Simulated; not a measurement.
Results of a calculation; reference values are marked as such.
Charge is removed step by step from the 5f7/2 level of the bohrium ion Bh9+, starting from [Rn] 5f(5/2: 6, 7/2: 6). Level of theory: Dirac Kohn-Sham, LDA (Slater exchange, Perdew-Wang correlation), spin-unpolarised, spherical densities, finite nucleus; Fermi nuclear charge, rms radius 5.97 fm (estimated from 0.836 A^(1/3) + 0.57 fm) (a radial shooting solver on a logarithmic mesh with Libxc functionals).

removed (e) = 0: E - E(0) (eV) 0.000; eigenvalue (eV) -166.98; E minus straight line (eV) 0.000
removed (e) = 0.1: E - E(0) (eV) 16.819; eigenvalue (eV) -169.40; E minus straight line (eV) -1.103
removed (e) = 0.2: E - E(0) (eV) 33.881; eigenvalue (eV) -171.84; E minus straight line (eV) -1.964
removed (e) = 0.3: E - E(0) (eV) 51.187; eigenvalue (eV) -174.28; E minus straight line (eV) -2.580
removed (e) = 0.4: E - E(0) (eV) 68.737; eigenvalue (eV) -176.73; E minus straight line (eV) -2.952
removed (e) = 0.5: E - E(0) (eV) 86.533; eigenvalue (eV) -179.19; E minus straight line (eV) -3.079
removed (e) = 0.6: E - E(0) (eV) 104.58; eigenvalue (eV) -181.66; E minus straight line (eV) -2.959
removed (e) = 0.7: E - E(0) (eV) 122.86; eigenvalue (eV) -184.13; E minus straight line (eV) -2.592
removed (e) = 0.8: E - E(0) (eV) 141.40; eigenvalue (eV) -186.62; E minus straight line (eV) -1.977
removed (e) = 0.9: E - E(0) (eV) 160.19; eigenvalue (eV) -189.11; E minus straight line (eV) -1.113
removed (e) = 1: E - E(0) (eV) 179.22; eigenvalue (eV) -191.61; E minus straight line (eV) 0.000

Removing the whole electron costs 179.22 eV by Delta-SCF, against 166.98 eV from minus the eigenvalue at the starting occupation. Slater's transition state (half an electron removed) gives 179.19 eV. Integrating minus the eigenvalue over the occupation (Janak's theorem) gives 179.22 eV. The mean slope of the eigenvalue, de/dn, is 24.6 eV per electron. Ionisation energy of Bh9+ in the NIST Atomic Spectra Database: 178 eV (theoretical).

Beside tabulated values, note that spin-unpolarised runs miss the spin-polarisation part of the exchange energy of open shells.

Run times: 11 timed runs behind this took 0.16 to 0.17 s of wall time each (median 0.16 s), on one thread (processor not recorded).
